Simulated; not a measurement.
Program: an electronic-structure code.

Input:

```yaml
crystal:
  periodic: [false, false, false]
  atoms:
    - { symbol: C, position_ang: [-0.192843, -2.003967, 0.123112] }
    - { symbol: Si, position_ang: [0.57806, -0.510823, 0.903273] }
    - { symbol: F, position_ang: [2.12597, -0.399136, 0.436939] }
    - { symbol: C, position_ang: [-0.270881, 1.091442, 0.297323] }
    - { symbol: C, position_ang: [-0.095725, 1.476827, -1.141764] }
    - { symbol: F, position_ang: [-1.606018, 0.935773, 0.556384] }
    - { symbol: F, position_ang: [0.147371, 2.125404, 1.077769] }
    - { symbol: H, position_ang: [-0.095468, -1.977282, -0.965822] }
    - { symbol: H, position_ang: [-1.257587, -2.048721, 0.370799] }
    - { symbol: H, position_ang: [0.281422, -2.921418, 0.482392] }
    - { symbol: H, position_ang: [0.539509, -0.531139, 2.375323] }
    - { symbol: H, position_ang: [0.962105, 1.630345, -1.361887] }
    - { symbol: H, position_ang: [-0.487061, 0.698115, -1.7991] }
    - { symbol: H, position_ang: [-0.641755, 2.405479, -1.326043] }
basis:
  gaussian: { orbitals: def2-SVP }
hamiltonian:
  xc: { name: BHLYP }
neb:
  order_check: false
  images: 8
  f_tol: 0.05
  max_iterations: 8
  climbing: false
  final_atoms:
    - { symbol: C, position_ang: [-0.192843, -2.003967, 0.123112] }
    - { symbol: Si, position_ang: [0.57806, -0.510823, 0.903273] }
    - { symbol: F, position_ang: [2.12597, -0.399136, 0.436939] }
    - { symbol: C, position_ang: [-0.270881, 1.091442, 0.297323] }
    - { symbol: C, position_ang: [-0.095725, 1.476827, -1.141764] }
    - { symbol: F, position_ang: [-1.606018, 0.935773, 0.556384] }
    - { symbol: F, position_ang: [0.147371, 2.125404, 1.077769] }
    - { symbol: H, position_ang: [-0.095468, -1.977282, -0.965822] }
    - { symbol: H, position_ang: [-1.257587, -2.048721, 0.370799] }
    - { symbol: H, position_ang: [0.281422, -2.921418, 0.482392] }
    - { symbol: H, position_ang: [0.539509, -0.531139, 2.375323] }
    - { symbol: H, position_ang: [0.962105, 1.630345, -1.361887] }
    - { symbol: H, position_ang: [-0.487061, 0.698115, -1.7991] }
    - { symbol: H, position_ang: [-0.641755, 2.405479, -1.326043] }
  initial_path: idpp
```

Launched with:

```bash
$ dft run input.yaml --threads 2 --pin off --max-ram 3072MiB --backend cpu --events-out ev --progress --plain --runs-dir out
```

Task: What does the program answer?

Result: The program refused the input.

```
Error: invalid value for `neb.final_atoms`: is identical to crystal.atoms — the two endpoints must differ for a path to exist
```

Time and hardware: the BHLYP/def2-SVP path search behind this (14 atoms in its input) lasted 0.02 s of wall time on 2 threads of Arm Neoverse V2. The host was shared with other jobs. The program was a development build.
